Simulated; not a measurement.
Kinetic energies: the exact non-interacting value of the Kohn-Sham orbitals and orbital-free approximations, in hartree. Species: Tl78+ [He] 2s1; Zn [Ar] 3d10 4s2; Li+ [He]; Rn [Rn]; Ba+ [Xe] 6s1. All-electron calculation, non-relativistic Kohn-Sham, exchange-only PBE, spin-polarised, spherical densities, point nucleus. Program: a radial shooting solver on a logarithmic mesh with Libxc functionals. Every spin shell is full or empty, so the densities are truly spherical. Functionals are evaluated on that one density, not self-consistently.

| functional | Tl78+ | Zn | Li+ | Rn | Ba+ |
|---|---|---|---|---|---|
| exact | 7297.82 | 1777.78 | 7.21268 | 21865.3 | 7882.56 |
| Thomas-Fermi | 6570.1 | 1664.8 | 6.4872 | 20882 | 7476.3 |
| von Weizsacker | 6732.0 | 877.36 | 7.2127 | 7553.0 | 3157.2 |
| TF + vW | 13302 | 2542.1 | 13.700 | 28436 | 10634 |
| TF + vW/9 | 7318.1 | 1762.3 | 7.2886 | 21722 | 7827.2 |
| TF + vW/5 | 7916.5 | 1840.2 | 7.9298 | 22393 | 8107.8 |
| LC94 | 7304.0 | 1775.8 | 7.2615 | 21874 | 7885.3 |
| APBEK | 7300.2 | 1777.4 | 7.2547 | 21879 | 7889.0 |
| revAPBEK | 7358.9 | 1781.7 | 7.3185 | 21907 | 7902.2 |
| Perdew 92 | 7319.6 | 1762.5 | 7.2902 | 21723 | 7827.8 |
| Thakkar | 7316.2 | 1767.9 | 7.2813 | 21694 | 7831.9 |
| Pearson | 6996.1 | 1754.8 | 6.9370 | 21690 | 7810.3 |
| LKT | 11257 | 2192.6 | 11.563 | 25253 | 9328.4 |
| PG1 | 10736 | 2106.2 | 11.018 | 24504 | 9015.6 |
| Ernzerhof | 7524.0 | 1769.1 | 7.5387 | 21766 | 7847.6 |

Timing: 5 timed runs behind this needed 0.09 to 0.4 s of wall time each (median 0.27 s), on one thread (processor not recorded).
